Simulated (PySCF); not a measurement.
# Two-component Hartree-Fock for Bh⁹⁸⁺ (bohrium, charge +98)

Start: [He] 2s2 2p5; 2p1/2 filled at m_j = -1/2, +1/2; 2p3/2 filled at m_j = -1/2, +1/2, +3/2. Calculated with PySCF 2.14 in an even-tempered Gaussian basis (16 s from 110 bohr⁻², ratio 2.4; 14 p from 140 bohr⁻², ratio 2.4; 5 d from 480 bohr⁻², ratio 2.6; 4 f from 720 bohr⁻², ratio 2.6): generalised Hartree-Fock with the X2C-1e Hamiltonian and a Gaussian nucleus; one run each with spin-orbit coupling (SO) switched off, then screened by Boettger's factors.

```csv
spinor shell,electrons,"ε, spin-free (eV)","ε, screened SO (eV)",weight of nominal j (screened SO),"rms radius, screened SO (bohr)"
1s1/2,2,-182329.2,-182111.4,1.000,0.0118
2s1/2,2,-45293.1,-45231.5,1.000,0.0475
2p1/2,2,-37815.6,-44445.0,1.000,0.0390
2p3/2,3,-37815.6,-35783.7,1.000,0.0501
```

```csv
quantity,spin-free,screened SO
E (hartree),-24617.85394,-24888.58509
M_J,3/2,3/2
⟨J²⟩,3.750,3.750
⟨L²⟩,2.000,2.158
⟨S²⟩,0.750,0.908
```

Each row is a mean over spinors that exchange with the open shell spreads, by up to 107.60 eV (2s1/2).

Breit and QED terms are absent; they matter most for the inner s and p1/2 levels.

Densities and radii are taken from the X2C orbitals without a picture-change correction, which distorts them close to the nucleus.

Without spin-orbit coupling the j labels of p, d and f shells carry no meaning; the spin-free column gives the mean over the occupied spinors of each nl shell.
